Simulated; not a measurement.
A search over several starts for the lowest SCF solution of CH2AlNO⁺, that is AlH2(NCO) with one electron fewer at the given spin, in a small basis.

```yaml
crystal:
  periodic: [false, false, false]
  atoms:
    - {symbol: Al, position_ang: [0.619151, 1.070681, 0.000745]}
    - {symbol: H, position_ang: [2.191263, 1.000456, 0.044181]}
    - {symbol: H, position_ang: [-0.222428, 2.400491, -0.039581]}
    - {symbol: N, position_ang: [-0.268562, -0.459867, -0.005206]}
    - {symbol: C, position_ang: [-0.867390, -1.499045, -0.001636]}
    - {symbol: O, position_ang: [-1.452034, -2.512717, 0.001488]}
basis:
  gaussian: {orbitals: def2-SVP}
total_charge: 1
magnetization: {spin_polarized: true, initial_magnetization: 1}
hamiltonian: {xc: pbe0, dispersion: d4}
output: {orbitals: {seedname: orbitals}}
```

```sh
$ dft run in.yaml --threads 2 --pin off --events-out ev --progress --plain --max-ram 32768MiB --backend cpu
```

Shortened log:

```
Functional definition: PBE0
678 factors; integrals over basis functions are off by at most 1.1e-3 eV
mean field evaluation 1: about -11167.2783 eV, gradient 5.3e1 eV
mean field evaluation 2: about -11068.7853 eV, gradient 1.1e2 eV
mean field evaluation 4: about -11178.0189 eV, gradient 1.9e1 eV
mean field evaluation 8: about -11180.0180 eV, gradient 3.2e-1 eV
mean field evaluation 16: about -11180.1820 eV, gradient 5.5e-3 eV
mean field evaluation 32: about -11180.0225 eV, gradient 1.3e0 eV
mean field -11180.18197705 eV, -410.8641094570 hartree, gradient 2.1e-5 eV, S^2 0.766920; 2 other end points of the search recorded, 0 dependent functions left out
reference -11180.18200340 eV, -410.8641104256 hartree; 18, 17 occupied and 52, 53 virtual orbitals, 678 factors
Total energy: -11180.24950001 eV, -410.8665908800 hartree
```

It took 1.7 s on 2 threads of AMD EPYC 7R13 on a shared host.
